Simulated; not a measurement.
Results of a calculation; reference values are marked as such.
The seaborgium ion Sg+, configuration [Rn] 5f14 6d3 7s2. Level of theory: scalar-relativistic Kohn-Sham, PBE, spin-unpolarised, spherical densities, finite nucleus; Fermi nuclear charge, rms radius 5.97 fm (estimated from 0.836 A^(1/3) + 0.57 fm) (a radial shooting solver on a logarithmic mesh with Libxc functionals).

Local quantities along the radius. ELF = 1/(1 + alpha^2) is the electron localisation function; alpha = (tau - tau_W)/tau_unif compares the Pauli kinetic energy density with that of the uniform gas. tau is taken from the large components.

```
   r/bohr * ELF (the largest magnitude, 1, reaches the edge; | marks zero)
 0.001255 |                                                      *
 0.001473 |                                                      *
 0.001729 |                                                      *
 0.002029 |                                                      *
   0.0024 |                                                      *
 0.002816 |                                                      *
 0.003305 |                                                      *
  0.00391 |                                                      *
 0.004588 |                                                     *
 0.005384 |                                                    *
 0.006319 |                                                   *
 0.007474 |                                               *
 0.008771 |                                         *
  0.01029 |                               *
  0.01208 |                       *
  0.01429 |                  *
  0.01677 |                  *
  0.01968 |                       *
  0.02309 |                               *
  0.02732 |                                      *
  0.03206 |                                        *
  0.03762 |                                       *
   0.0445 |                                *
  0.05222 |                      *
  0.06128 |                  *
  0.07191 |                       *
  0.08507 |                                *
  0.09983 |                                     *
   0.1172 |                                   *
   0.1375 |                        *
   0.1626 |                 *
   0.1908 |                        *
    0.224 |                                   *
   0.2649 |                                      *
   0.3109 |                               *
   0.3648 |                  *
   0.4282 |                *
   0.5065 |                            *
   0.5944 |                                  *
   0.6975 |                                *
   0.8185 |                           *
   0.9682 |                         *
    1.136 |                          *
    1.333 |                          *
    1.565 |                       *
    1.851 |                  *
    2.172 |                *
    2.549 |                  *
    3.015 |                     *
    3.539 |                     *
    4.153 |               *
    4.873 |      *
    5.765 | *
    6.765 *
    7.939 *
```

On this mesh the ELF has minima near r = 0.014, 0.061, 0.16, 0.43, 2.2 bohr, which separate the shells, and maxima near 0.032 (0.75), 0.100 (0.70), 0.26 (0.71), 0.59 (0.64), 1.3 (0.49), 3.0 (0.40).

Time and hardware: the run behind this needed 0.27 s of wall time on one thread of Arm Neoverse N1. The host was shared, so the time is rough.
